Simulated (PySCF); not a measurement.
Compound: C7H14O2Si.
Geometry (PBE0-D3(BJ)/def2-SVP, Å), atoms numbered from 1 in this order:
```xyz
24
C7H14O2Si angstrom
C      3.5054   -0.6438    1.0436
C      2.6421    0.5608    1.2664
O      3.0329    1.6398    1.6360
O      1.3501    0.3262    1.0108
Si     0.2298    1.6150    1.2425
C     -1.4283    0.8546    0.8357
C     -1.8167   -0.3459    1.7071
C     -3.3208   -0.5236    1.4525
C     -3.8497    0.8749    1.0596
C     -2.6201    1.8013    1.0352
H      4.5504   -0.4032    1.2677
H      3.4070   -0.9805    0.0011
H      3.1584   -1.4690    1.6826
H      0.5756    2.7357    0.3246
H      0.2674    2.0518    2.6673
H     -1.4012    0.5324   -0.2228
H     -1.6392   -0.1026    2.7700
H     -1.2268   -1.2470    1.4834
H     -3.8395   -0.9415    2.3284
H     -3.4778   -1.2359    0.6276
H     -4.3201    0.8426    0.0649
H     -4.6190    1.2434    1.7550
H     -2.5228    2.3203    2.0057
H     -2.6871    2.5825    0.2629
```

The closed-shell ground state was solved at several levels (PySCF, density fitting, gas phase, non-relativistic).

```tsv
level	basis functions	total energy (Eh)	HOMO (eV)	LUMO (eV)	gap (eV)	dipole (D)
KT3/pcSseg-1	247	-723.8887	-6.45	-0.84	5.61	2.49
CAM-B3LYP/def2-SVPD	322	-714.5986	-9.58	1.06	10.64	2.70
```

Task: What might PBE0/pcSseg-1 (247 basis functions) give for the same quantities?

Result: Total energy -714.5064 Eh, HOMO -8.02 eV, LUMO 0.22 eV, gap 8.24 eV, dipole 2.61 D.

Task: Over all these levels, which gives the widest orbital gap and which the narrowest?

Result: CAM-B3LYP/def2-SVPD (range-separated hybrid) has the widest, 10.64 eV, and KT3/pcSseg-1 (GGA) the narrowest, 5.61 eV. Functional and basis both differ between the two, so the spread mixes both effects.

Task: How far do the dipole and the HOMO energy spread over the levels?

Result: The dipole runs from 2.49 to 2.70 D (mean 2.60 D) and the HOMO from -9.58 to -6.45 eV.

One conformer stands for the species.

Wall times with 24 atoms in the input: PBE0/pcSseg-1 NMR shielding, 74 s; KT3/pcSseg-1 NMR shielding, 83 s; TDDFT CAM-B3LYP/def2-SVPD, 18 min. They ran on one thread of Arm Neoverse V1. This isn't a like-for-like benchmark. The hosts were shared, so the times are rough.
